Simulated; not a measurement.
Final energies of PtO in kcal/mol relative to the state "triplet", each level at its own relaxed geometry (unnamed code in def2-TZVP with def2 ECPs; open shells unrestricted; singlets unrestricted at PBE, unrestricted at r2SCAN, unrestricted at B3LYP (VWN5), unrestricted at PBE0). A few starts can't show that the lowest structure is among them.

A dagger marks a broken-symmetry M_S = 0 solution, which mixes the singlet with higher spin states; where it is the zero, the whole column rests on it.

The multiplicity alone is fixed; the levels may sit in different spatial states of the open shells. CCSD(T) was run as well and is left out as doubtful (T1 = 0.074).

The structure taken as zero, at PBE0/def2-TZVP with def2 ECPs:

```xyz
2

Pt    -0.0131    -0.0188    -0.8599
O      0.0131     0.0188     0.8599
```
Charge 0, spin multiplicity 3.

```json
[
 {"state": "singlet", "ends at PBE0 as": "bonds of the start (C∞v)", "PBE": "6.6†", "r2SCAN": "7.9†", "B3LYP (VWN5)": "7.5†", "PBE0": "7.9†"},
 {"state": "triplet", "ends at PBE0 as": "bonds of the start (C∞v)", "PBE": "0.0", "r2SCAN": "0.0", "B3LYP (VWN5)": "0.0", "PBE0": "0.0"},
 {"state": "quintet", "ends at PBE0 as": "bonds of the start (C∞v)", "PBE": "39.9", "r2SCAN": "37.8", "B3LYP (VWN5)": "37.1", "PBE0": "35.6"}
]
```

Spin–orbit coupling is left out, which matters for heavy atoms.
singlet at PBE0: With <S²> = 1.01, this M_S = 0 solution mixes singlet and triplet and is not a pure singlet.
